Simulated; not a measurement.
Consider the ligand exchange at the Sc–Cl bond: `[CH3][Sc]([Cl])[O][SiH3]` + NH₃ → `[CH3][Sc]([NH2])[O][SiH3]` + HCl.

Computed with an electronic-structure code on PBE0-D4/def2-TZVP structures; ΔE is electronic, products minus reactants. CCSD(T)/CBS adds triple-zeta CCSD(T) − MP2 to the extrapolated MP2 energy (def2 sets, frozen cores). This one scheme is used for every species. Functionals use def2-TZVPP. HSE06 is defined as in plane-wave codes. For Sc outer-core shells are correlated without core-valence functions, which leaves a few kJ/mol of doubt a bond. Scalar relativity is left out up to krypton. Each species was taken in one conformer, which may not be the lowest.

Is it downhill or uphill in electronic energy at CCSD(T)/CBS, and by how much? (An estimate is asked.)

The program gave: Uphill: ΔE = +28.8 kcal/mol.

What do these levels give: B97M-V, PBE0-D4, HSE06-D4, r2SCAN0, CCSD(T)/def2-SVP, HF/def2-TZVPP? (An estimate is asked.)

The calculation gave: B97M-V 30.1, PBE0-D4 29.3, HSE06-D4 29.3, r2SCAN0 30.5, CCSD(T)/def2-SVP 28.9, HF/def2-TZVPP 32.8 kcal/mol.

Largest T1 diagnostic among the species: 0.014.

From r2SCAN to r2SCAN0 (25 % exact exchange), in def2-TZVPP and without D4, ΔE moves by +0.8 kcal/mol. In def2-TZVPP, CCSD(T) changes the Hartree–Fock value by −4.5 kcal/mol (the triples alone add −0.3 kcal/mol) and MP2 changes it by −4.0 kcal/mol.

Wall times of runs on species here (2 to 13 atoms): CCSD(T)/def2-SVP single point (4 runs), 0.1 to 6.5 s each on 2 threads, plus one NVIDIA H100 GPU for 2 of the runs; PBE0-D4/def2-TZVP vibrational analysis (4 runs), 1.5 to 85 s each on 2 threads, plus one NVIDIA H100 GPU for 2 of the runs. The processor was AMD EPYC 7R13 (where recorded). Some hosts and some GPUs were shared, and the program was a development build.
